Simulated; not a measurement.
Pulling on the O5–H6 bond in H5InO (SMILES O.[InH3]) (multiplicity 1 held, fragments rigid). Energies count from the point at 0.965 Å.
Geometry at that point (charge 0, multiplicity 1):
```xyz
7

In    -0.36095     0.17310    -0.05440
H     -0.82083     0.51181     1.57892
H      0.36857     1.41742    -1.02914
H     -0.94567    -1.26457    -0.84299
O      1.83589    -0.87356     0.37552
H      2.53847    -0.38574    -0.07071
H      1.85904    -1.77227     0.02553
```

R- and RO- levels are restricted; in cc, def2 and unpolarised 6-31G sets they are followed outwards from rest. Unrestricted levels (U-) break spin symmetry where that is lower. Curves can end on different states.

Frozen-core correlation. Filled d and f shells under p-block atoms count as core.

Codes used: unnamed code (Gaussian orbitals). Each number belongs to the level named beside it. In def2 rows elements past Kr take small-core potentials, without spin–orbit coupling.

### Question
One of these levels gives 5.857 eV for the energy at R = 3.087 Å. Name it.
A. R-CCSD/def2-SVP
B. U-HF/def2-SVP
C. U-SCS-MP2/def2-SVP

### Answer
A, R-CCSD/def2-SVP. The others give 3.953 (U-HF/def2-SVP), 5.352 (U-SCS-MP2/def2-SVP). With the bond stretched this far, CCSD on a closed-shell reference ends too high: the 5.857 eV reflects a failure of the method and is not the bond's true energy.

Doubts at one or more of the structures used: a spin-contaminated determinant (U-HF/def2-SVP, U-SCS-MP2/def2-SVP); other coupled-cluster roots lie near (R-CCSD/def2-SVP); T1 above 0.05 (R-CCSD/def2-SVP); a restricted determinant that unrestricted orbitals would lower (R-CCSD/def2-SVP).

The program is a first-principles code.
